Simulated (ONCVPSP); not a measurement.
# PBE ONCV dataset for neptunium (Np), fully relativistic all-electron reference.

| Property | Result |
| --- | --- |
| Element | Np |
| Generator | ONCVPSP 4.0.1 |
| Type | optimised norm-conserving Vanderbilt (ONCV) |
| Functional | PBE |
| Relativity | fully relativistic |
| Frozen core | [Xe] 4f14 5d10 |
| Valence charge | 15 |
| Reference configuration | 5f4 6s2 6p6 6d1.5 7s1.5 |
| Partial waves | 6s+7s: rc 2.60 bohr, ncon 5, nbas 8, qcut 5.3 1/bohr, 2 projectors; 6p: rc 2.20 bohr, ncon 5, nbas 8, qcut 6.1 1/bohr, 1 projector; 6d: rc 3.40 bohr, ncon 4, nbas 9, qcut 5 1/bohr, 1 projector; 5f: rc 1.95 bohr, ncon 5, nbas 9, qcut 7.5 1/bohr, 2 projectors, debl 3.1 Ha |
| Local potential | polynomial inside 1.25 bohr (lpopt 5, dvloc0 0 Ha) |
| Core correction | polynomial model core, fcfact 0.4 |

Open shells are filled in proportion to 2j + 1.

All-electron outer shells of the reference configuration (PBE, scalar-relativistic, ld1.x):

```csv
shell,level (eV),outermost node (bohr),outermost maximum (bohr)
5d,-104.23,0.42,0.78
6s,-49.50,0.76,1.32
6p,-23.58,0.87,1.58
7s,-4.14,1.71,3.42
5f,-3.85,0.43,1.02
6d,-2.03,1.05,2.38
7p,-1.08,2.18,5.04
```

Problem. Is a potential produced?

Solution. No. ONCVPSP 4.0.1 stopped with "ERROR pspot: first pseudo wave function has node, program will stop": the optimised pseudo-wave of the first projector has a node, so the radial equation cannot be inverted for a potential. It happened in the p channel.

The ONCVPSP run behind this lasted 1.2 s of wall time on one thread (processor not recorded).
